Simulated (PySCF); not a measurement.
# What settings do to a single point of Yb(Cp)(COT)

The sound run of Yb(Cp)(COT) (singlet in the valence; each metal's 4f electrons, 13 of them, lie in its core potential, out of spins and levels) uses PySCF 2.14.0, RKS PBE0, Yb lcecp-1-SVP with ECP59, C def2-SVP, H def2-SVP; non-relativistic Hamiltonian with scalar-relativistic core potentials where named; density fitting; no spin-orbit coupling, grid (50, 194), threshold 1e-8 Eh and 55 cycles, at the relaxed geometry:

```xyz
27

Yb    0.0004    0.0000    0.0163
C     1.2061    0.0000    2.3274
C     0.3726    1.1471    2.3269
C    -0.9758    0.7089    2.3261
C    -0.9758   -0.7089    2.3261
C     0.3726   -1.1471    2.3269
H     2.2966    0.0000    2.3479
H     0.7095    2.1842    2.3471
H    -1.8580    1.3499    2.3452
H    -1.8580   -1.3499    2.3452
H     0.7095   -2.1842    2.3471
C     1.8502    0.0000   -1.6775
C     1.3083   -1.3084   -1.6776
C     0.0001   -1.8502   -1.6772
C    -1.3083   -1.3083   -1.6766
C    -1.8501    0.0000   -1.6769
C    -1.3083    1.3083   -1.6766
C     0.0001    1.8502   -1.6772
C     1.3083    1.3084   -1.6776
H     2.9391    0.0000   -1.5837
H     2.0783   -2.0783   -1.5833
H     0.0001   -2.9391   -1.5827
H    -2.0783   -2.0783   -1.5821
H    -2.9390    0.0000   -1.5820
H    -2.0783    2.0783   -1.5821
H     0.0001    2.9391   -1.5827
H     2.0783    2.0783   -1.5833
```

There Yb1 has a Mulliken charge of 0.62 e and the dipole about the centre of mass is 1.31 D. Each run below changes one thing and starts from free metal ions and neutral atoms unless it says otherwise; with 55 cycles, smearing, a level shift and second-order steps follow where DIIS fails, and their cycles count. Energy shifts count from the sound run. On f atoms grids over 110 angular points are at least (60, 302).

| change | outcome | cycles | energy shift (eV) | largest force component (eV/Å) | charge on Yb1 (e) | dipole about the centre of mass (D) |
| --- | --- | --- | --- | --- | --- | --- |
| charge changed by +1, spin kept, limit 94 cycles | refused | – | – | – | – | – |
| threshold 0.001 | converged | 5 | 0.0001 | 0.02 | 0.62 | 1.34 |

**Question.** One further run converged with energy shift (eV) 11.06, largest force component (eV/Å) 3.38, charge on Yb1 (e) 1.06, dipole about the centre of mass (D) 1.98. Which change was it?
A. all coordinates × 1.12
B. start from a density of up to 30 smeared cycles (not counted)
C. spin (2S) set to 12, limit 91 cycles

**Answer.** A.

**Question.** And the other changes listed?

**Answer.** 
| change | outcome | cycles | energy shift (eV) | largest force component (eV/Å) | charge on Yb1 (e) | dipole about the centre of mass (D) |
| --- | --- | --- | --- | --- | --- | --- |
| start from a density of up to 30 smeared cycles (not counted) | converged | 6 | 0.0000 | 0.01 | 0.62 | 1.31 |
| spin (2S) set to 12, limit 91 cycles | converged | 11 | 29.96 | 4.95 | -0.63 | 0.04 |

Unsound on purpose, so not properties of the compound: spin (2S) set to 12, limit 91 cycles.

Forces carry noise of the integration grid, about 0.01 to 0.03 eV/Å.

No frequency check is given that shows the relaxed geometry to be a minimum. An lcecp potential fixes the number of 4f electrons, so in runs with it no electron can move into or out of that shell.

Run times: 6 of the runs behind this (PySCF; inputs of 27 atoms) took 20 s to 3.1 min of wall time each (median 23 s), on 8 threads of Arm Neoverse V2. The hosts were shared with other jobs, which can slow a run.
